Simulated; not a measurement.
The mean radii <r> (bohr) of the occupied orbitals of an atom or ion are listed with their occupations. Method: Dirac Kohn-Sham, PBE, spin-unpolarised, spherical densities, point nucleus; computed with a radial shooting solver on a logarithmic mesh with Libxc functionals.

orbital  occ.      <r>
1s1/2       2  0.01119
2s1/2       2  0.04608
2p1/2       2  0.03658
2p3/2       4  0.04862
3s1/2       2   0.1204
3p1/2       2   0.1123
3p3/2       4   0.1332
3d3/2       4   0.1140
3d5/2       6   0.1198
4s1/2       2   0.2490
4p1/2       2   0.2445
4p3/2       4   0.2775
4d3/2       4   0.2657
4d5/2       6   0.2743
4f5/2       3   0.2475

Name the element and its charge. Open shells, if any, fill j = l - 1/2 first.

Answer. Z = 104, rutherfordium, charge +55: Rf55+ in [Kr] 4d10 4f3. The 1s radius gives Z: for a bare nucleus <r> = (2 gamma + 1)/(2Z) with gamma = sqrt(1 - (Z/c)^2), 0.01107 bohr for Z = 104, and screening makes it slightly larger (0.01119 here). The occupations add up to 49, and the charge is Z minus that.

The calculation behind this took 0.18 s of wall time on one thread (processor not recorded).
